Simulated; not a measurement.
An input meant for ZnMe(SMe) (C2H6SZn) (charge 0, singlet; with a point charge).

```yaml
crystal:
  periodic: [false, false, false]
  atoms:
    - {symbol: Zn, position_ang: [0.325219, -0.750074, 0.368615]}
    - {symbol: C, position_ang: [0.329604, -0.770334, 2.308818]}
    - {symbol: H, position_ang: [-0.701212, -0.699052, 2.711606]}
    - {symbol: H, position_ang: [0.918633, 0.076598, 2.715927]}
    - {symbol: H, position_ang: [0.779542, -1.711696, 2.686680]}
    - {symbol: S, position_ang: [0.336305, -0.766859, -1.825727]}
    - {symbol: C, position_ang: [-0.385067, 0.897350, -2.163632]}
    - {symbol: H, position_ang: [-1.413637, 1.001394, -1.765529]}
    - {symbol: H, position_ang: [-0.435243, 1.003324, -3.264911]}
    - {symbol: H, position_ang: [0.245858, 1.719359, -1.771856]}
basis:
  gaussian: {orbitals: "6-31G*", point_charges: [{charge: -1.00, position_ang: [4.852, 0.102, 0.772]}]}
total_charge: 4
hamiltonian: {xc: {name: BHLYP}}
accuracy: high
```

```sh
$ dft run in.yaml --threads 4 --pin off --events-out ev --progress --plain --max-ram 3916MiB
```

It prints (some lines left out):

```
Functional definition: BHLYP
  name "BHLYP"
  cite "Becke, J. Chem. Phys. 98, 1372 (1993) doi:10.1063/1.464304"
  cite "Becke, Phys. Rev. A 38, 3098 (1988) doi:10.1103/PhysRevA.38.3098"
  cite "Lee, Yang & Parr, Phys. Rev. B 37, 785 (1988) doi:10.1103/PhysRevB.37.785"
  parameter a = 0.5
  exchange = (1 - a)*b88_x + a*exact_x
  correlation = lyp_c
2077 factors; integrals over basis functions are off by at most 1.0e-8 eV
mean field evaluation 1: about -61330.1922 eV, gradient 1.0e2 eV
mean field evaluation 2: about -61256.7238 eV, gradient 1.5e2 eV
mean field evaluation 4: about -61352.8406 eV, gradient 1.4e1 eV
mean field evaluation 8: about -61353.7802 eV, gradient 1.9e0 eV
mean field evaluation 16: about -61353.7972 eV, gradient 6.8e-3 eV
mean field evaluation 32: about -61353.7972 eV, gradient 6.6e-7 eV
mean field -61353.79715955 eV, -2254.7104585161 hartree, gradient 7.4e-8 eV, S^2 0.000000; 0 other end points of the search recorded, 0 dependent functions left out
reference -61353.79718740 eV, -2254.7104595395 hartree; 30, 30 occupied and 67, 67 virtual orbitals, 2077 factors
Total energy: -61353.79718740 eV, -2254.7104595395 hartree
```

In this input the charge is far from what the species holds (4 typed, 0 meant). Self-consistency was reached. The result belongs to that input, not to the species as meant.

The 6-31G sets use Cartesian d functions.

Cost: the calculation behind this (10 atoms in its input) needed 5 s (wall time) on 4 threads of Arm Neoverse V1. The host was shared with other jobs. The program was a development build.
